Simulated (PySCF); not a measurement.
## Telling isomers of C7H11N apart by NMR

Theoretical values (PySCF 2.14.0 with density-fitted response routines): geometry from GFN2-xTB, shieldings: GIAO PBE0/pcSseg-1. Single conformer, non-relativistic, fast rotation and ring inversion assumed for equivalent nuclei, isolated molecule.

References, each an isolated molecule treated in the same way: 1H and 13C vs TMS. Where no couplings were computed, multiplicities follow the n + 1 count of equivalent neighbours, and m marks all less simple cases (inequivalent or close neighbours, rings, F or P nearby). Shifts are as computed. Against solution values, carbons near 30 ppm lie about +3 ppm off and those near 130 ppm about +5 ppm. Of 1211 compounds with measured shifts, 218 miss one by over three times the rms of a fit or turn the order of signals round; such compounds aren't used in these exercises.

(1) Tabulate the signals of `C=NC(=C)C/C=C/C`, `C=C/C=N/C1CCC1` and their relative energies.

(2) What is the quickest way to tell C=NC(=C)C/C=C/C from C=C/C=N/C1CCC1?

Results:

(1) 
| SMILES | carbon types | δC | δH | E rel. (kcal/mol) |
| --- | --- | --- | --- | --- |
| C=NC(=C)C/C=C/C | 1×C 2×CH 3×CH2 1×CH3 | 166.7, 152.3, 137.3, 134.7, 94.4, 44.0, 22.0 | 7.45 (d, 1H), 7.02 (d, 1H), 5.66 (m, 1H), 5.47 (m, 1H), 4.13 (m, 1H), 4.05 (m, 1H), 3.01 (d, 2H), 1.77 (d, 3H) | 2.9 |
| C=C/C=N/C1CCC1 | 3×CH 4×CH2 | 162.5, 148.4, 133.1, 65.7, 30.8, 15.6 | 7.84 (d, 1H), 6.83 (m, 1H), 6.04 (m, 1H), 5.82 (m, 1H), 3.79 (m, 1H), 2.46 (m, 2H), 2.30 (m, 2H), 1.99 (m, 1H), 1.96 (m, 1H) | 0.0 |

Energies are electronic energies at PBE0/pcSseg-1 on these geometries, without zero-point or thermal terms, each for the one conformer computed, which needn't be the lowest.

(2) Count the carbon signals: 7 against 6. The first has a fully substituted alkene carbon (C) at 166.7 ppm, the second an sp3 CH bonded to N at 65.7 ppm. Their most deshielded carbons lie at 166.7 and 162.5 ppm.

Time and hardware: of two timed runs behind this (PBE0/pcSseg-1 NMR shielding; inputs of 19 atoms), the shorter needed 25 s of wall time and the longer 33 s, on one thread of Arm Neoverse V2 (where recorded). Some hosts were shared with other jobs.
